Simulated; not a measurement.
A set of 12 reactions (group exchange), with CCSD(T)/CBS values in kJ/mol:

```csv
reaction,ΔE
`CCCNC` + `BBO` → `CBBO` + `CCCN`,-73.1
`BC(=C)[O][InH2]` + `C=N[SiH2]C` → `B[SiH](C)N=C` + `C=C[O][InH2]`,46.7
`C[CH2][InH][O][SiH3]` + CH₄ → `[CH3][InH][O][SiH3]` + `CC`,-2.4
`[OH][AlH][CH2][GaH2]` + `C#C[SiH3]` → `C#C[SiH2][GaH2]` + `[CH3][AlH][OH]`,17.4
`N[SiH](O)CO` + CH₄ → `C[SiH](N)CO` + H₂O,107.0
`CC(Cl)BCl` + `C=C` → `C=CBCl` + `CCCl`,-25.0
`N[SiH2][GeH2][OH]` + CH₄ → `[CH3][GeH2][SiH2]N` + H₂O,37.8
`N/C=[CH]\[InH2]` + `N=C([SiH3])S` → `N=[C]([SiH3])[InH2]` + `N/C=C\S`,38.5
`N[SiH](O)CO` + `C=O` → `N[SiH](C=O)CO` + H₂O,121.8
`NCO[SiH2]F` + `BN(B)CC` → `BN(B)[SiH2]F` + `CCOCN`,73.8
`CC([SiH3])[SeH]` + `[OH][SbH][SiH3]` → `[OH][SbH][SiH2][SeH]` + `CC[SiH3]`,-109.9
`B[CH2][Al]([CH3])[SiH3]` + CH₃OH → `[CH3][AlH][SiH3]` + `BCOC`,128.8
```

Program: an electronic-structure code. Geometries: PBE0-D4/def2-TZVP. ΔE: electronic, gas phase. CCSD(T)/CBS is the MP2 limit (def2-TZVPP, def2-QZVPP) plus CCSD(T) − MP2 in def2-TZVPP, frozen cores. This one scheme is used for every species. Double bonds are as drawn, so ΔE can hold a change between cis and trans. DFT in def2-TZVPP. B3LYP here is the variant with VWN-RPA as its local correlation; programs differ in this. Elements past krypton have def2 core potentials. For Ga, Ge, In, Sb, Se outer-core shells are correlated without core-valence functions, which leaves a few kJ/mol of doubt a bond. Scalar relativity is left out up to krypton. One conformer a species, not always the lowest. Close contacts that the SMILES don't draw, and that count in the energies: Ga···O 2.25 Å in `[OH][AlH][CH2][GaH2]`; B···Cl 2.43 Å in `CC(Cl)BCl`.

Question: Give the mean, mean absolute and largest difference (level minus CCSD(T)/CBS, kJ/mol) for: PBE-D4, B3LYP-D4, ωB97X-V, ωB97M-V, B2PLYP, PBE, PBE0, B3LYP, HF/def2-TZVPP, MP2/def2-TZVPP, HF/def2-QZVPP, HF/CBS(def2), MP2/CBS(def2), CCSD/CBS(def2). (Estimate.)

Answer: the program gave:
```csv
level,mean,mean absolute,largest
PBE-D4,-3.5,4.3,-17.2
B3LYP-D4,-0.5,4.3,-13.7
ωB97X-V,-1.0,4.4,-14.1
ωB97M-V,0.2,2.3,7.5
B2PLYP,0.2,4.8,11.1
PBE,-4.7,5.3,-20.1
PBE0,-4.3,4.7,-14.9
B3LYP,-2.5,6.7,-18.6
HF/def2-TZVPP,-1.7,12.6,-32.4
MP2/def2-TZVPP,3.5,3.7,7.6
HF/def2-QZVPP,-1.7,12.8,-32.1
HF/CBS(def2),-1.7,12.8,-32.1
MP2/CBS(def2),2.3,3.2,8.6
CCSD/CBS(def2),-0.9,1.7,-4.0
```

The largest T1 diagnostic in the set is 0.017, for `C=C[O][InH2]` (customary mark 0.02).

CCSD(T)/CBS is a level of theory with its own doubt, and the functionals carry their triple-zeta basis error, so these figures describe this set and don't rank the functionals.

Wall-clock times of runs on species here (3 to 16 atoms): PBE-D4/def2-TZVPP single point (43 runs), 0.25 to 5.5 s each on 2 to 4 threads, plus one NVIDIA H100 GPU for 2 of the runs; wB97X-V/def2-TZVPP single point (43 runs), 0.5 to 14 s each on 2 to 4 threads, plus one NVIDIA H100 GPU for 2 of the runs; MP2/def2-QZVPP single point (36 runs), 3.9 to 39 s each on 2 to 4 threads, plus one NVIDIA H100 GPU for 3 of the runs; PBE0-D4/def2-TZVP vibrational analysis (40 runs), 0.8 s to 4.1 min each on 2 to 4 threads, plus one NVIDIA H100 GPU for 3 of the runs. They ran on various AMD EPYC, Arm Neoverse and Intel Xeon processors (where recorded). Some hosts and some GPUs were shared with other jobs. The program was a development build.
